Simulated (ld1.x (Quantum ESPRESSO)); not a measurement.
# Building the RRKJ potential for Fr (PBE, scalar-relativistic).

Fr, norm-conserving RRKJ (Kleinman–Bylander form), made with ld1.x (Quantum ESPRESSO) 7.5 (PBE, scalar-relativistic). Core [Xe] 4f14 5d10, reference 6s2 6p6 6d0.5 7s0.5 7p0. Waves: 6s (bound): rc 1.90 bohr; 6p (bound): rc 3.30 bohr; 6d (bound): rc 1.05 bohr. Local part: all-electron potential smoothed inside 1.00 bohr (lloc = -2). Core correction: Bessel-smoothed model core, default radius (core density twice the valence density). rho0 = 0.02.

Occupied shells without a wave of their own: 7s. They enter only through the test configuration that unscreens the potential, and ld1.x also counts them in the model core charge.

All-electron outer shells of the reference configuration (PBE, scalar-relativistic, ld1.x):

```csv
shell,level (eV),outermost node (bohr),outermost maximum (bohr)
5p,-143.90,0.44,0.79
5d,-57.97,0.47,0.90
6s,-28.79,0.88,1.58
6p,-12.54,1.01,1.93
7s,-2.37,2.12,4.52
7p,-0.80,2.80,7.18
6d,-0.44,1.29,4.36
```

(1) Is a potential produced?

Results:

(1) No. ld1.x (Quantum ESPRESSO) 7.5 stopped with "run_pseudo: Errors in PS-KS equation": the pseudo-atom solver did not find the valence states with the expected number of nodes, which is the usual sign of a ghost state. The 6d radius of 1.05 bohr lies inside the outermost node of the all-electron wave at 1.29 bohr. Before that it printed "Warning: n=3, l=2 expected 0 nodes, found 1".

The calculation behind this lasted 0.58 s of wall time on one thread (processor not recorded).
